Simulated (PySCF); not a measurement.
Mean harmonic wavenumber (cm⁻¹) of eight compounds of closed-shell metals: PBE-D3(BJ) beside ωB97X-D3(BJ), computed with PySCF for isolated molecules in the bases named; differences from unrounded values. The eight are the first of their class met in an unordered collection, after screening for sound electronic states; none was chosen by its value. Each level has its own optimised geometry.

```tsv
molecule	basis	ωB97X-D3(BJ)	PBE-D3(BJ)	difference
Al(H)(NMe2)(SH) (C₂H₈AlNS), SMILES C[N](C)[AlH][SH]	def2-SVP	1326	1270	-56
Ga(OH)2(PH2) (GaH4O2P), SMILES [OH][Ga]([OH])[PH2]	def2-SVP	1093	1037	-56
Al(Br)(vinyl)(NH2) (C2H5AlBrN), SMILES C=[CH][Al]([Br])[NH2]	def2-SVP	1269	1218	-51
Al(Cl)(OMe)(NH2) (CH₅AlClNO), SMILES C[O][Al]([NH2])[Cl]	def2-SVP	1282	1230	-52
Be(NMe2)(SeH) (C2H7BeNSe), SMILES [Be]([N](C)C)[SeH]	def2-SVP	1364	1310	-54
AlF2H3O2Si, SMILES [SiH](F)([Al]([OH])[OH])F	def2-SVP	897	858	-40
Al(AsH2)2(F) (AlAs2FH4), SMILES [F][Al]([AsH2])[AsH2]	def2-SVP	852	799	-53
Ga(H)2(NMe2) (C₂H₈GaN), SMILES C[N](C)[GaH2]	def2-SVP	1413	1354	-59
```

PBE-D3(BJ) lies below ωB97X-D3(BJ) in 8 and above it in 0 of the eight; the mean signed difference is -53 and the largest -59 cm⁻¹.
